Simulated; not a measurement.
Reactions of `PN1C[SiH2]1`.

Isolated molecules relaxed with PBE0-D4/def2-TZVP; ΔE leaves out vibrations. CCSD(T)/CBS is the MP2 limit (def2-TZVPP, def2-QZVPP) plus CCSD(T) − MP2 in def2-TZVPP, frozen cores. This one scheme is used for every species, atoms too. Functionals use def2-TZVPP. Open shells (•) are unrestricted, without spin–orbit coupling. Spin–orbit coupling would lower the free atoms: a little for C, Si. Bonds to Se are less sure, by a few kJ/mol each and by 10 to 20 or more in all where they break to atoms, as the def2 sets lack core-valence functions. Scalar relativity is left out up to krypton. Each species was taken in one conformer, which may not be the lowest.

```csv
reaction,CCSD(T)/CBS(def2) (kJ/mol)
`PN1C[SiH2]1` → C• + 6 H• + N• + P• + Si•,?
`PN1C[SiH2]1` + `[SeH][SiH2][SeH]` → `P[Se][SiH2][SeH]` + `C1N[SiH2]1`,-24
`PN1C[SiH2]1` + `N[SiH2]F` → `F[SiH2]NP` + `C1N[SiH2]1`,18
`PN1C[SiH2]1` → `P[SiH]1CN1`,-30
`PN1C[SiH2]1` + `C[SiH2]F` → `C[SiH](F)P` + `C1N[SiH2]1`,-25
`PN1C[SiH2]1` + H₂ → PH₃ + `C1N[SiH2]1`,-24
`PN1C[SiH2]1` + `PBS` → `PBSP` + `C1N[SiH2]1`,?
`PN1C[SiH2]1` + `N=C(F)F` → `FC(F)=NP` + `C1N[SiH2]1`,22
```

Task: Fill in the missing values. (An estimate is asked.)

Result: Computed: `PN1C[SiH2]1` → C• + 6 H• + N• + P• + Si•: +3226.6 kJ/mol; `PN1C[SiH2]1` + `PBS` → `PBSP` + `C1N[SiH2]1`: -7.8 kJ/mol.

Largest T1 diagnostic: 0.016, for `PBSP`.

Wall times of runs on species here (2 to 10 atoms): PBE0-D4/def2-TZVPP single point (15 runs), 0.05 to 19 s each; PBE0-D4/def2-TZVP vibrational analysis (15 runs), 0.15 s to 7.7 min each. They ran on 2 to 4 threads of various AMD EPYC, Arm Neoverse and Intel Xeon processors (where recorded). Some hosts were shared, so the times are rough. The program was a development build.
